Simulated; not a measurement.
Species: Pa4+. Configuration: [Xe] 4f14 5d10 5f1 6s1.75 6p6 6f0.25 (fractional occupations, a model configuration). Method: scalar-relativistic Kohn-Sham, r2SCAN, spin-unpolarised, spherical densities, finite nucleus; meta-GGA in the generalised Kohn-Sham scheme; Fermi nuclear charge, rms radius 5.6995 fm; computed with a radial shooting solver on a logarithmic mesh with Libxc functionals.

X-ray form factor f0, the Fourier transform of the density (f0(0) = 87):

sin(theta)/lambda (1/angstrom)  f0 (electrons)
0.05                                    86.072
0.1                                     83.573
0.15                                    80.050
0.2                                     75.994
0.25                                    71.812
0.3                                     67.797
0.4                                     60.727
0.5                                     54.831
0.6                                     49.730
0.8                                     41.293
1                                       34.860
1.25                                    28.699
1.5                                     23.828
2                                       17.315

Cost: the calculation behind this needed 0.21 s of wall time on one thread (processor not recorded).
